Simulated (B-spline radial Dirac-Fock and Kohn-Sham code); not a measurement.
# Fm³¹⁺: scattering cross sections and density moments

System: the Fm³¹⁺ ion, configuration [Xe] 4f14 5d1.

Input of the calculation (task.json; shells as n, l, electrons):

```json
{"items": [{
  "Z": 100,
  "q": 31,
  "cfg": [[1, 0, 2], [2, 0, 2], [2, 1, 6], [3, 0, 2], [3, 1, 6], [3, 2, 10], [4, 0, 2], [4, 1, 6], [4, 2, 10], [4, 3, 14], [5, 0, 2], [5, 1, 6], [5, 2, 1]],
  "A": 257,
  "rrms": 5.8852,
  "do": ["scatter"],
  "s": [0.0, 0.05, 0.1, 0.15, 0.2, 0.25, 0.3, 0.35, 0.4, 0.45, 0.5, 0.6, 0.7, 0.8, 0.9, 1.0, 1.1, 1.2, 1.4, 1.6, 1.8, 2.0, 2.5, 3.0, 3.5, 4.0, 5.0, 6.0],
  "pz": [0, 0.1, 0.15, 0.21, 0.31, 0.45, 0.65, 0.95, 1.4, 2.0, 2.9, 4.3, 6.2, 9.1, 13.0, 19.0, 28.0, 41.0, 59.0, 87.0, 130.0],
  "hv_scatter": [1000, 2000, 5000, 8047.8, 17479.3, 20000, 100000, 1000000]
}]}
```

Launch: `python xray_run.py task.json out`

Level of theory: relativistic Hartree-Fock (Dirac-Fock) wave functions, averaged over the configuration; a radial atomic solver.

```
Sum of ⟨r⟩                          : 17.57 bohr
Sum of ⟨r²⟩                         : 7.108 bohr²
Sum of ⟨1/r⟩                        : 886.48 per bohr
Langevin diamagnetic susceptibility : -5.63 × 10⁻⁶ cm³/mol
Lamb shielding (α²/3)Σ⟨1/r⟩         : 15740 ppm
```

Coherent scattering is the Thomson cross section weighted by f₀², without anomalous dispersion; incoherent scattering is Klein-Nishina weighted by S. The Lamb formula is the non-relativistic shielding expression. Electron correlation is left out. A dash stands where the photon energy is too low for the impulse approximation behind that column.

| hν (keV) | coherent (b) | incoherent (b) | incoherent per electron (b) |
| --- | --- | --- | --- |
| 1 | 3152 | – | – |
| 2 | 3106 | – | – |
| 5 | 2821 | 2.012 | 0.0292 |
| 8.0478 | 2409 | 4.247 | 0.0615 |
| 17.4793 | 1346 | 10.74 | 0.156 |
| 20 | 1165 | 12.10 | 0.175 |
| 100 | 118.7 | 25.42 | 0.368 |
| 1000 | 1.853 | 14.29 | 0.207 |

Incoherent scattering overtakes coherent scattering between 100 and 1000 keV.
